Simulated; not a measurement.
Program: an electronic-structure code.

Input:

```yaml
crystal:
  lattice:
    - [0.0, 5.43, 5.43]
    - [5.43, 0.0, 5.43]
    - [5.43, 5.43, 0.0]
  atoms:
    - { symbol: Si, position: [0.00077543, -0.00057834, -0.00077507] }
    - { symbol: Si, position: [0.12734623, 0.1240943, 0.12424494] }
    - { symbol: Si, position: [0.00052762, -2.272e-05, 0.50051856] }
    - { symbol: Si, position: [0.1246184, 0.1276976, 0.62383897] }
    - { symbol: Si, position: [0.00038768, 0.50035387, 3.288e-05] }
    - { symbol: Si, position: [0.12455033, 0.62401999, 0.12727873] }
    - { symbol: Si, position: [0.00116629, 0.50037966, 0.49997197] }
    - { symbol: Si, position: [0.12467049, 0.62471044, 0.62484041] }
    - { symbol: Si, position: [0.49986648, -6.8e-05, 3.139e-05] }
    - { symbol: Si, position: [0.62438296, 0.12403241, 0.12390129] }
    - { symbol: Si, position: [0.5000165, -0.0004126, 0.50024953] }
    - { symbol: Si, position: [0.62423213, 0.12432728, 0.62753121] }
    - { symbol: Si, position: [0.49994755, 0.50040697, -0.00067858] }
    - { symbol: Si, position: [0.62412162, 0.62742533, 0.124377] }
    - { symbol: Si, position: [0.50002352, 0.50066622, 0.50069965] }
    - { symbol: Si, position: [0.62856138, 0.62415637, 0.62390887] }
    - { symbol: Co, position: [0.2517818, 0.75049942, 0.74991176], spin: 0.82 }
magnetization:
  spin_polarized: true
basis:
  ecutwfc: 420.0
kpoints:
  mp_grid: { grid: [2, 2, 2] }
hamiltonian:
  xc: lda
  pseudopotentials: { kind: paw, paw: { folder: soft_1 } }
scf:
  occupations: { method: gaussian, width: 0.05 }
  lower_state_search: "off"
  max_iter: 3
neb:
  images: 5
  f_tol: 0.05
  initial_path: linear
  max_iterations: 8
  final_atoms:
    - { symbol: Si, position: [0.0007727, -0.00257671, 0.0007153] }
    - { symbol: Si, position: [0.12536704, 0.1247695, 0.12504338] }
    - { symbol: Si, position: [-0.00263737, 0.00108696, 0.50044505] }
    - { symbol: Si, position: [0.12528106, 0.12446748, 0.62438809] }
    - { symbol: Si, position: [0.00085451, 0.50107464, 0.000678] }
    - { symbol: Si, position: [0.12505495, 0.62494214, 0.1250851] }
    - { symbol: Si, position: [0.00090921, 0.50074779, 0.49759159] }
    - { symbol: Si, position: [0.12543688, 0.62577059, 0.62431862] }
    - { symbol: Si, position: [0.500762, 0.00112503, -0.00316501] }
    - { symbol: Si, position: [0.6244416, 0.12444781, 0.12511121] }
    - { symbol: Si, position: [0.500596, 0.00046689, 0.50047498] }
    - { symbol: Si, position: [0.62470489, 0.12532729, 0.62419328] }
    - { symbol: Si, position: [0.49754925, 0.50074318, 0.00086053] }
    - { symbol: Si, position: [0.6245072, 0.62578643, 0.12513486] }
    - { symbol: Si, position: [0.50079192, 0.49799839, 0.50052135] }
    - { symbol: Si, position: [0.62464206, 0.62526105, 0.62458117] }
    - { symbol: Co, position: [0.37453335, 0.87546605, 0.37382832] }
  order_check: true
```

Run as:

```bash
$ dft run input.yaml --threads 2 --pin off --max-ram 5120MiB --backend cpu --events-out ev --progress --plain --runs-dir out
```

Q: What happens when this is run?

A: No converged result was reached.

```
[...]
Error: did not converge after 3 iterations: dr2 = 1.94e1 (threshold 1.00e-7), under the density mixer `msr1`, which `scf.mixing.algorithm: auto` chose by the deck's other keys (type `scf.mixing.algorithm: msr1` to keep it); raise `scf.max_iter`, which need not help a stalled SCF, or adjust the mixing (`scf.mixing`) or, under a smearing, its width (`scf.occupations.width`, in either direction: another width is another result) — the other mixer that `auto` picks from is left to try …
```

The run behind this (17 atoms in its input, 3 SCF iterations) lasted 5.8 s of wall time on 2 threads of Arm Neoverse V1, with a peak memory of 0.63 GiB. The host was shared, so the time is rough. The program was a development build.
